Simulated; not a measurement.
## Two structures, one formula

The two ends of one reaction step of CH₇NOSi, closed shell (PBE0-D4/def2-TZVP).

A:

```xyz
11
angstrom
Si -0.8284 0.1714 0.0708
N 1.0722 0.9398 -0.8191
O -1.7610 -0.9221 0.9556
C -0.3564 -1.3507 0.9225
H 1.7503 1.1015 -0.0832
H -0.8697 1.4871 0.7558
H -1.3177 0.1816 -1.3300
H 0.9516 1.8050 -1.3356
H 1.4565 0.2451 -1.4495
H -0.2101 -2.3004 0.4042
H 0.1128 -1.3581 1.9085
```

B:

| atom | x (Å) | y (Å) | z (Å) |
| --- | --- | --- | --- |
| Si1 | -0.7979 | 0.6022 | -0.4649 |
| N2 | 0.5923 | 1.2528 | -1.2091 |
| O3 | -0.6801 | -0.9450 | 0.0813 |
| C4 | 0.2302 | -1.3296 | 1.0817 |
| H5 | 1.2674 | -1.2188 | 0.7446 |
| H6 | -1.0778 | 1.5055 | 0.6846 |
| H7 | -1.9047 | 0.5300 | -1.4429 |
| H8 | 1.2734 | 1.7880 | -0.6994 |
| H9 | 0.9430 | 0.9342 | -2.0963 |
| H10 | 0.0557 | -2.3799 | 1.3231 |
| H11 | 0.0985 | -0.7391 | 1.9974 |

Computed with an electronic-structure code (basis: def2-TZVPP); correlated methods freeze the cores. B3LYP uses VWN-RPA correlation.

Task: Which structure is lower at CCSD(T), and by how much? (To be estimated.)

Result: The calculation gives: B, by 2.188 eV (electronic energy, against the other). By their contacts, A is a complex of CH₄OSi ([CH2]1[O][SiH2]1) + NH₃ and B is CH₇NOSi ([CH3][O][SiH2][NH2]).

All methods give the same order:

| method | E(B) − E(A) (eV) |
| --- | --- |
| SPW92 | -1.982 |
| PBE-D4 | -1.929 |
| BLYP-D4 | -2.110 |
| r2SCAN-D4 | -2.105 |
| B97M-V | -2.119 |
| PBE0-D4 | -2.088 |
| B3LYP-D4 | -2.232 |
| r2SCAN0-D4 | -2.206 |
| BHLYP-D4 | -2.419 |
| CAM-B3LYP-D4 | -2.308 |
| wB97X-V | -2.189 |
| wB97M-V | -2.155 |
| B2PLYP | -2.233 |
| PBE-QIDH | -2.192 |
| RPA on PBE | -2.132 |
| HF | -2.660 |
| MP2 | -2.187 |
| CCSD | -2.265 |
| CCSD(T) | -2.188 |

The T1 diagnostic stays at or below 0.012.

Labels in which every atom is bracketed show which atoms are joined, not bond orders.

For scale, one of the runs: CCSD(T)/def2-TZVPP, 233 basis functions, launched by `dft run in.yaml --threads 4 --pin off --events-out ev --progress --plain --max-ram 9574MiB`. Hardware: 4 CPU threads of an Arm Neoverse V2, shared host. Wall time 64 s; peak host memory 4.2 GiB.
